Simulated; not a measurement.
Kr, 36 electrons, occupied as [Ar] 3d9 4s2 4p6 5s1 (not the ground configuration). Calculated with a radial shooting solver on a logarithmic mesh with Libxc functionals: Dirac Kohn-Sham, Wu-Cohen GGA, spin-unpolarised, spherical densities, finite nucleus; open shells are shared between the two j in proportion to 2j + 1; Fermi nuclear charge, rms radius 4.1884 fm.

Unscreened Slater integrals over Kohn-Sham orbitals (eV). Large and small components are both included. Empty in this configuration: 5p1/2.

integral           value
F0(5s1/2,5s1/2)   4.5890
F0(5s1/2,4p3/2)   5.8858
G1(5s1/2,4p3/2)  0.35020
F0(5s1/2,4p1/2)   5.8949
G1(5s1/2,4p1/2)  0.32984
F0(5s1/2,4s1/2)   5.9542
G0(5s1/2,4s1/2)  0.18729
F0(5s1/2,5p1/2)   3.7389
G1(5s1/2,5p1/2)   2.2030
F0(4p3/2,4p3/2)   13.945
F2(4p3/2,4p3/2)   7.2527
F0(4p3/2,4p1/2)   14.090
G2(4p3/2,4p1/2)   7.3218
F0(4p3/2,4s1/2)   15.056
G1(4p3/2,4s1/2)   9.9603
F0(4p3/2,5p1/2)   4.2555
G2(4p3/2,5p1/2)  0.13001
F0(4p1/2,4p1/2)   14.240
F0(4p1/2,4s1/2)   15.243
G1(4p1/2,4s1/2)   10.189
F0(4p1/2,5p1/2)   4.2594
G0(4p1/2,5p1/2)  0.10780
F0(4s1/2,4s1/2)   16.507
F0(4s1/2,5p1/2)   4.2854
G1(4s1/2,5p1/2)  0.15645
F0(5p1/2,5p1/2)   3.2641

The calculation behind this took 0.12 s on one thread (processor not recorded).
